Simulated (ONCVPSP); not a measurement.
**Fe: ONCV pseudisation with PBE, scalar-relativistic reference atom.**

iron (Fe), optimised norm-conserving Vanderbilt (ONCV), made with ONCVPSP 4.0.1 (PBE, scalar-relativistic). Core [Ar], reference 3d6 4s2. Waves: 4s: rc 2.10 bohr, ncon 3, nbas 7, qcut 3.6 1/bohr, 3 projectors, debl 3 Ha; p scattering state at 0.26 Ha: rc 2.05 bohr, ncon 4, nbas 7, qcut 4.6 1/bohr, 2 projectors, debl 2.6 Ha; 3d: rc 1.40 bohr, ncon 4, nbas 9, qcut 11.3 1/bohr, local. Local part: the d channel. Core correction: none.

All-electron outer shells of the reference configuration (PBE, scalar-relativistic, ld1.x):

```
shell  level (eV)  outermost node (bohr)  outermost maximum (bohr)
   3p      -60.04                   0.30                      0.72
   3d       -7.50                      –                      0.71
   4s       -5.29                   1.00                      2.41
```

Task: Does the generator finish with these settings?

Result: Yes, a potential is produced and its reference levels are reproduced.

Task: Estimate the cutoffs (Ha) at which the residual kinetic energy of the hardest occupied pseudo-wave falls to 1 and 0.1 mHa per electron.

Result: 50 Ha and 56 Ha.

Task: Does the potential have ghost states?

Result: Ghosts flagged at negative energy: s at -23.0 eV; GHOST(+) flagged for p at 31.8 eV. A true bound ghost makes a file unfit for plane-wave use.

Task: Which valence shell sets the plane-wave cutoff?

Result: 3d: 50 Ha for 1 mHa per electron, against 5 Ha for 4s.

Its largest configuration-test error is -207 meV (3d4 4s0). 1 of 4 tests not solved or not reliable.

Time and hardware: the ONCVPSP run behind this took 2.4 s of wall time on one thread (processor not recorded).
